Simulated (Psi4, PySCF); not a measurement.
Internal rotation in SMILES C[Si](C)(C)c1ccc(C=O)s1. Scanned: dihedral S11–C8–C9–O10; all other coordinates were relaxed at GFN2-xTB. Points at φ and −φ are mirror images. Heavy atoms are numbered in the order of the SMILES C[Si](C)(C)c1ccc(C=O)s1, hydrogens after them in the order of the atoms that carry them; the mirror image has the same energies with the sign of each dihedral reversed.

Levels: RKS-B3LYP/6-31G* = restricted B3LYP/6-31G*, spherical d, density fitting // GFN2-xTB (PySCF 2.14.0); RKS-B3LYP/LANL2DZ = restricted B3LYP/LANL2DZ, with its core potentials past Ne // GFN2-xTB (PySCF 2.14.0); PBE/def2-SVP // GFN2-xTB (Psi4).

Energies in kcal/mol, each method relative to its own lowest point.

```tsv
φ / °	RKS-B3LYP/6-31G*	RKS-B3LYP/LANL2DZ	PBE/def2-SVP
-160	2.3	1.9	1.8
-140	5.0	4.7	4.6
-120	8.6	8.5	8.5
-100	11.5	11.7	11.8
-80	11.4	11.6	11.8
-60	8.4	8.4	8.6
-40	4.3	4.3	4.5
-20	1.2	1.2	1.2
0	0.0	0.0	0.0
20	1.2	1.2	1.2
40	4.3	4.3	4.5
60	8.4	8.4	8.6
80	11.4	11.6	11.8
100	11.5	11.7	11.8
120	8.6	8.5	8.5
140	5.0	4.7	4.6
160	2.3	1.9	1.8
180	1.4	0.9	0.8
```
